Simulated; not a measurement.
Values are calculated unless marked as measured or tabulated.
Problem. All-electron atom: No12+ in [Rn] 6d2 7s2 (not the ground configuration). Level of theory: scalar-relativistic Kohn-Sham, LDA (Slater exchange, Perdew-Wang correlation), spin-polarised, spherical densities, point nucleus; open shells are filled with parallel spins first (spin-orbit coupling, left out, can overturn this in heavy ions) (a radial shooting solver on a logarithmic mesh with Libxc functionals). Some entries of the table are withheld. Estimate them.

orbital,occ.,eigenvalue (eV),<1/r> (bohr^-1),<r^2> (bohr^2)
1s up,1,-150658.8,151.3,0.0001917
1s down,1,-150658.8,151.3,0.0001917
2s up,1,-29594.61,35.64,0.002826
2s down,1,-29594.45,35.64,0.002826
2p up,3,-23548.42,27.62,0.002709
2p down,3,-23548.27,27.62,0.002709
3s up,1,-7933.977,12.95,0.01819
3s down,1,-7933.884,12.95,0.01819
3p up,3,-6296.719,10.74,0.02053
3p down,3,-6296.622,10.74,0.02053
3d up,5,-5114.543,9.829,0.01728
3d down,5,-5114.411,9.829,0.01728
4s up,1,-2352.692,5.682,0.08204
4s down,1,-2352.542,5.682,0.08204
4p up,3,-1820.138,4.820,0.09922
4p down,3,-1819.988,4.820,0.09921
4d up,5,-1369.613,4.347,0.1069
4d down,5,-1369.441,4.347,0.1069
4f up,7,-921.3016,4.013,0.09942
4f down,7,-921.1324,4.013,0.09940
5s up,1,-763.9414,2.683,0.3217
5s down,1,-763.5838,2.683,0.3216
5p up,3,-586.3627,2.289,0.4088
5p down,3,-586.0060,2.289,0.4086
5d up,5,-422.7256,1.986,0.5122
5d down,5,-422.3263,1.987,0.5115
6s up,1,-296.1002,1.343,1.159
6s down,1,-294.9244,1.348,1.154
6p up,3,-236.1419,1.146,1.520
6p down,3,-234.6040,1.149,1.516
6d up,2,(1),0.9689,2.072
6d down,0,(2),0.9686,2.077
7s up,1,-148.8828,0.7482,(3)
7s down,1,-147.7889,0.7430,(4)
7p up,0,-125.1370,0.6551,4.585
7p down,0,-124.3835,0.6505,4.628
7d up,0,-100.4134,0.5677,6.159
7d down,0,-99.9215,0.5648,6.214

Solution. 
(1) 6d up eigenvalue (eV): -178.2032
(2) 6d down eigenvalue (eV): -176.5297
(3) 7s up <r^2> (bohr^2): 3.571
(4) 7s down <r^2> (bohr^2): 3.603

The run behind this needed 0.37 s of wall time on one thread (processor not recorded).
